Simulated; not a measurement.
Computed with an electronic-structure code on PBE0-D4/def2-TZVP structures; ΔE is electronic, products minus reactants. CBS: MP2 limit from def2 TZ/QZ plus the TZ coupled-cluster correction, frozen cores. This one scheme is used for every species. Functionals use def2-TZVPP. B3LYP here is the variant with VWN-RPA as its local correlation; programs differ in this. For Br, Ga outer-core shells are correlated without core-valence functions, which leaves a few kJ/mol of doubt a bond. Scalar relativity is left out up to krypton. One conformer a species, not always the lowest.

Reaction (substitution at a C–O bond): `COB(O)O` + `[OH][Ga]([Br])[O][SiH3]` → `C[O][Ga]([Br])[O][SiH3]` + `OB(O)O`

`COB(O)O`:

Cartesian coordinates in Å:
```
C -0.615 -1.214 -0.723
O -0.523 -0.428 0.448
B 0.295 0.659 0.482
O 0.375 1.410 1.622
O 1.036 1.004 -0.612
H -0.975 -0.622 -1.569
H 0.354 -1.643 -0.989
H -1.321 -2.020 -0.524
H -0.192 1.067 2.317
H 1.567 1.787 -0.451
```

`[OH][Ga]([Br])[O][SiH3]`:

Z-matrix (Å, degrees):
```
Si
O 1 1.639
H 1 1.488 2 111.2
H 1 1.487 2 110.1 3 120.6
H 1 1.485 2 108.4 3 -120.1
Ga 2 1.766 1 138.4 3 -27.3
Br 6 2.256 2 121.2 1 0.4
O 6 1.766 2 118.7 1 -179.6
H 8 0.961 6 112.3 2 0.1
```

`C[O][Ga]([Br])[O][SiH3]`:

```xyz
12

C    -2.088   -1.037    1.018
O    -1.158   -0.312    1.797
Ga    0.286    0.406    1.093
Br    1.736    1.552    2.388
O     0.561    0.204   -0.640
Si    1.675    0.629   -1.763
H    -3.068   -0.555    1.085
H    -1.808   -1.102   -0.039
H    -2.175   -2.053    1.414
H     0.989    0.770   -3.072
H     2.722   -0.422   -1.871
H     2.328    1.919   -1.411
```

`OB(O)O`:

Cartesian coordinates in Å:
```
O 0.854 0.819 -0.682
B 0.000 0.000 0.000
O 0.156 -1.356 -0.065
O -1.010 0.536 0.747
H 1.519 0.326 -1.168
H -0.503 -1.822 0.455
H -1.016 1.495 0.713
```

Is it downhill or uphill in electronic energy at CCSD(T)/CBS, and by how much? (An estimate is asked.)

The calculation gave: Uphill: ΔE = +0.06 eV.

What do these levels give: B3LYP-D4, ωB97M-V, PBE, r2SCAN, HF/def2-TZVPP, CCSD(T)/def2-TZVPP, HF/def2-QZVPP, MP2/def2-QZVPP, SCS-MP2/def2-QZVPP, HF/CBS(def2), MP2/CBS(def2), CCSD/CBS(def2)? (Best estimate.)

The calculation gave: B3LYP-D4 0.04, ωB97M-V 0.07, PBE 0.05, r2SCAN 0.06, HF/def2-TZVPP 0.06, CCSD(T)/def2-TZVPP 0.05, HF/def2-QZVPP 0.06, MP2/def2-QZVPP 0.06, SCS-MP2/def2-QZVPP 0.06, HF/CBS(def2) 0.06, MP2/CBS(def2) 0.06, CCSD/CBS(def2) 0.06 eV.

Largest T1 diagnostic among the species: 0.012.

Wall-clock times of runs on species here (7 to 12 atoms): PBE0-D4/def2-TZVPP single point (4 runs), 1.3 to 8.5 s each on 2 to 4 threads, plus one NVIDIA H100 GPU for one of the runs; wB97M-V/def2-TZVPP single point (4 runs), 4.3 to 23 s each on 2 to 4 threads, plus one NVIDIA H100 GPU for one of the runs; CCSD(T)/def2-QZVPP single point, 11 s on one NVIDIA H100 GPU, with 2 threads; PBE0-D4/def2-TZVP vibrational analysis (2 runs), 56 to 72 s each on 2 to 4 threads, plus one NVIDIA H100 GPU for one of the runs. They ran on AMD EPYC 7R13 or Arm Neoverse V2 (where recorded). Some hosts and some GPUs were shared, so the times are rough. The program was a development build.
